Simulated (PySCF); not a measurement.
C₆H₆O, SMILES C(#C)C1OCC=1C. Atoms are numbered in the order given.

```xyz
13

C     -0.3961     2.8509     0.0000
C     -0.0845     1.6726     0.0000
C      0.2578     0.3056     0.0000
C     -0.3737    -0.8999     0.0000
C     -1.7626    -1.4025     0.0000
C      1.0048    -1.5085     0.0000
O      1.5737    -0.1587     0.0000
H     -0.6673     3.8906     0.0000
H     -1.9758    -2.0260     0.8864
H     -1.9758    -2.0260    -0.8864
H     -2.4730    -0.5625     0.0000
H      1.3141    -2.0578     0.9055
H      1.3141    -2.0578    -0.9055
```
Charge 0, spin multiplicity 1.

Geometry optimised at r2SCAN-D4/def2-SVP. The structure was generated by enumeration, and PubChem lists no compound with its InChIKey, so it may never have been made.

Method: TDDFT-PBE0/def2-SVPD in PySCF.

Vertical excitations. Isolated molecule, no solvent. State labels are in the subgroup Cs.

Computed excitation energies, oscillator strengths and character:
| state | symmetry | energy (eV) | λ (nm) | f | main pairs |
|---|---|---|---|---|---|
| S1 | A" | 4.87 | 255 | 0.000 | HOMO→LUMO+1 97 % |
| S2 | A' | 4.94 | 251 | 0.275 | HOMO→LUMO 95 % |
| S3 | A" | 5.72 | 217 | 0.000 | HOMO−1→LUMO 97 % |
| S4 | A" | 5.85 | 212 | 0.002 | HOMO→LUMO+2 98 % |
| S5 | A' | 6.19 | 200 | 0.023 | HOMO−2→LUMO 75 %, HOMO−1→LUMO+1 23 % |
| S6 | A" | 6.54 | 190 | 0.001 | HOMO−2→LUMO+1 39 %, HOMO→LUMO+4 24 %, HOMO→LUMO+3 20 %, HOMO→LUMO+5 12 % |
| S7 | A" | 6.66 | 186 | 0.002 | HOMO→LUMO+3 73 %, HOMO→LUMO+4 14 % |
| S8 | A" | 6.83 | 181 | 0.000 | HOMO→LUMO+4 56 %, HOMO−2→LUMO+1 40 % |
| S9 | A" | 7.14 | 174 | 0.004 | HOMO→LUMO+5 80 % |
| S10 | A" | 7.35 | 169 | 0.002 | HOMO−3→LUMO 98 % |
| T1 | A' | 2.91 | 426 | 0 | HOMO→LUMO 96 % |
| T2 | A" | 4.57 | 271 | 0 | HOMO→LUMO+1 89 % |
| T3 | A' | 4.99 | 248 | 0 | HOMO−2→LUMO 47 %, HOMO−1→LUMO+1 37 % |
| T4 | A" | 5.34 | 232 | 0 | HOMO−1→LUMO 83 % |
Triplets are in the Tamm–Dancoff approximation, which puts them higher than full response would, so one can lie above its singlet here.
